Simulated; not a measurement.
Reactions of BH$_{5}$N$_{2}$Si, SMILES `N[SiH]1BN1`.

Program: an electronic-structure code. Geometries: PBE0-D4/def2-TZVP. ΔE: electronic, gas phase. CCSD(T)/CBS adds triple-zeta CCSD(T) − MP2 to the extrapolated MP2 energy (def2 sets, frozen cores). This one scheme is used for every species, atoms too. DFT in def2-TZVPP. No spin–orbit coupling; open shells (•) take unrestricted orbitals. Spin–orbit coupling would lower the free atoms: a little for B, Si. One conformer a species, not always the lowest.

| reaction | PBE0-D4 (kJ/mol) | CCSD(T)/CBS(def2) (kJ/mol) |
| --- | --- | --- |
| `N[SiH]1BN1` + H₂S → `S[SiH]1BN1` + NH₃ | -11 | -6 |
| `N[SiH]1BN1` → B• + 5 H• + 2 N• + Si• | 3184 | 3172 |
| `N[SiH]1BN1` + SiH₄ → `[SiH3][SiH]1BN1` + NH₃ | 45 | 58 |
| `N[SiH]1BN1` + `CS[SiH2][SiH2]S` → `S[SiH]1BN1` + `CS[SiH2][SiH2]N` | 16 | 15 |
| `N[SiH]1BN1` + H₂O → `O[SiH]1BN1` + NH₃ | -34 | -34 |
| `N[SiH]1BN1` + H₂ → `B1N[SiH2]1` + NH₃ | 38 | 42 |

Largest T1 diagnostic: 0.015, for `[SiH3][SiH]1BN1`.

Wall-clock times of runs on species here: PBE0-D4/def2-TZVP vibrational analysis (10 runs), 0.15 s to 3.2 min each. They ran on 2 threads of various AMD EPYC and Arm Neoverse processors (where recorded). Some shared hosts; development build.
